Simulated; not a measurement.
# Relaxing a trial structure of CH5AlGeO

The starting geometry of this gas-phase singlet was optimised with GFN2-xTB.

```xyz
9

C     0.2887    0.1157    0.5685
Al    0.3150    0.2432   -1.5494
Ge   -1.5577   -0.2218    0.2043
O     1.6995   -0.2067   -2.3047
H     0.9889   -0.7275    0.5290
H     2.4843   -0.4147   -2.7892
H     0.5410    0.7517    1.4175
H    -0.4465    1.4413   -2.1735
H    -0.7918   -1.1654   -1.3753
```

Problem. Predict what it relaxes into with PBE-D3(BJ)/def2-SVP.

Solution. A new bond forms, giving a structure given below by its coordinates. Contacts that close: Ge3–H9 (1.99 → 1.72 Å).

The energy falls by 0.55 eV over 20 steps:

```json
{"step": "1", "E − E(last) (eV)": "0.545"}
{"step": "3", "E − E(last) (eV)": "0.205"}
{"step": "5", "E − E(last) (eV)": "0.171"}
{"step": "7", "E − E(last) (eV)": "0.161"}
{"step": "9", "E − E(last) (eV)": "0.134"}
{"step": "12", "E − E(last) (eV)": "0.017"}
{"step": "14", "E − E(last) (eV)": "0.005"}
{"step": "16", "E − E(last) (eV)": "0.000"}
{"step": "18", "E − E(last) (eV)": "0.000"}
{"step": "20", "E − E(last) (eV)": "0.000"}
```

Final geometry (Å):

```yaml
atoms:
  - { symbol: C, position_ang: [0.2742, 0.1149, 0.5461] }
  - { symbol: Al, position_ang: [0.4346, 0.4005, -1.4518] }
  - { symbol: Ge, position_ang: [-1.4977, -0.5899, 0.2175] }
  - { symbol: O, position_ang: [1.8956, -0.3706, -1.9837] }
  - { symbol: H, position_ang: [1.1583, -0.5588, 0.4243] }
  - { symbol: H, position_ang: [2.1034, -0.4092, -2.9309] }
  - { symbol: H, position_ang: [0.3999, 0.7758, 1.4201] }
  - { symbol: H, position_ang: [-0.3142, 1.4764, -2.3682] }
  - { symbol: H, position_ang: [-0.9327, -1.0232, -1.3461] }
```

Frequencies at the end are all real (lowest 113 cm⁻¹). Run with an electronic-structure code, 39 s on 2 threads of Arm Neoverse V1, on a shared host.
